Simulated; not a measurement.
Values are calculated unless marked as measured or tabulated.
Q: These are the eigenvalues of the occupied orbitals of an atom or ion with whole-number occupations (hartree). Level of theory: Dirac Kohn-Sham, exchange-only PBE, spin-unpolarised, spherical densities, finite nucleus; Fermi nuclear charge, rms radius of each element as measured or else 0.836 A^(1/3) + 0.57 fm (a radial shooting solver on a logarithmic mesh with Libxc functionals).

orbital  eigenvalue
1s1/2     -4438.774
2s1/2     -1052.142
2p1/2     -1029.690
2p3/2     -892.2279
3s1/2     -433.1505

Which element is it, and in what charge state? The configuration may be excited. Open shells, if any, fill j = l - 1/2 first.

A: Z = 91, protactinium, charge +80: Pa80+ in [Ne] 3s1. The list shows which subshells hold electrons but not how many an open one holds; the 1s level, -4438.8 hartree, gives Z - s = 94.2 by -(Z - s)^2/2, which with screening and relativity narrows Z to a few neighbours, and the depths of the outer levels then fix element, charge and occupations together.

The calculation behind this took 0.04 s on one thread (processor not recorded).
